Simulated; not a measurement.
Results of a calculation; reference values are marked as such.
C II, configuration [He] 2s2 2p0.5 3p0.5 (fractional occupations, a model configuration). Level of theory: Dirac Kohn-Sham, LDA (Slater exchange, Perdew-Wang correlation), spin-unpolarised, spherical densities, point nucleus; open shells fill j = l - 1/2 first (a radial shooting solver on a logarithmic mesh with Libxc functionals).

Normalised radial functions P(r) = r R(r) (large component), r in bohr:

```
   r/bohr * 1s1/2, o 3s1/2, + 3p1/2 (the largest magnitude, 1.72, reaches the edge; | marks zero, & curves that meet)
    0.028                             +o        *
  0.04014                             +o            *
  0.05753                             + o               *
  0.08245                             + o                   *
   0.1182                             + o                      *
   0.1708                             |+o                        *
   0.2448                             |+o                      *
   0.3508                             o +                 *
   0.5028                           o |  +         *
   0.7207                         o   |   + *
    1.041                         o   | * +
    1.493                           o * +
    2.139                           + *  o
    3.066                       +     *      o
    4.395                     +       *       o
      6.3                       +     *    o
    9.102                           + * o
    13.05                             &
```

1s1/2: eigenvalue -291.99 eV, 0 radial nodes, <r> = 0.272 bohr, 90 % of the charge inside 0.489 bohr. 3s1/2 (empty): eigenvalue -6.829 eV, 2 radial nodes at r = 0.368, 1.77 bohr, <r> = 4.49 bohr, 90 % of the charge inside 6.62 bohr. 3p1/2: eigenvalue -5.233 eV, 1 radial node at r = 1.82 bohr, <r> = 5.05 bohr, 90 % of the charge inside 7.50 bohr.

Cost: the run behind this took 0.1 s of wall time on one thread (processor not recorded).
